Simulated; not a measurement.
Problem. Method: scalar-relativistic Kohn-Sham, LDA (Slater exchange, Perdew-Wang correlation), spin-polarised, spherical densities, finite nucleus; open shells are filled with parallel spins first (spin-orbit coupling, left out, can overturn this in heavy ions); Fermi nuclear charge, rms radius of each element as measured or else 0.836 A^(1/3) + 0.57 fm; computed with a radial shooting solver on a logarithmic mesh with Libxc functionals. Response by self-consistent Sternheimer equations with the Hartree and adiabatic LDA kernel, the relativistic mass of each level held fixed and spin-orbit coupling left out. For heavy and open-shell atoms this level of theory can miss by tens of per cent. Rank Rb+, Sc, Ra, Ta, Es (NIST ground configurations) by static dipole polarisability, largest first.

Solution. Ra 218.4, Sc 114.7, Es 113.6, Ta 77.30, Rb+ 9.461 bohr^3.

Cost: 5 timed runs behind this took 0.62 to 2.1 s of wall time each (median 1.6 s), on one thread (processor not recorded).
